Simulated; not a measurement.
Values are calculated unless marked as measured or tabulated.
Species: Pm4+. Configuration: [Kr] 4d10 4f3 5s2 5p5.75 5f0.25 (fractional occupations, a model configuration). Level of theory: Dirac Kohn-Sham, RPBE, spin-unpolarised, spherical densities, point nucleus; open shells are shared between the two j in proportion to 2j + 1 (a radial shooting solver on a logarithmic mesh with Libxc functionals).

Normalised radial functions P(r) = r R(r) (large component), r in bohr:

r	5s1/2	5f5/2
0.004378	0.1208	0.0000
0.006908	0.1504	0.0000
0.01081	0.1628	0.0000
0.01706	0.1298	0.0000
0.02691	0.0183	0.0002
0.04246	-0.1592	0.0011
0.067	-0.2602	0.0050
0.1057	-0.0529	0.0188
0.1668	0.3381	0.0580
0.2631	0.1685	0.1369
0.4151	-0.5057	0.2270
0.655	-0.1491	0.2301
1.033	0.8903	0.0658
1.617	0.8360	-0.2319
2.552	0.2131	-0.5250
4.026	0.0124	-0.5231
6.353	0.0001	-0.1888
10.02	0.0000	-0.0137

5s1/2: eigenvalue -86.489 eV, 4 radial nodes at r = 0.0284, 0.112, 0.294, 0.697 bohr, <r> = 1.37 bohr, 90 % of the charge inside 1.95 bohr. 5f5/2: eigenvalue -17.712 eV, 1 radial node at r = 1.16 bohr, <r> = 3.60 bohr, 90 % of the charge inside 5.28 bohr.

The run behind this needed 0.23 s of wall time on one thread (processor not recorded).
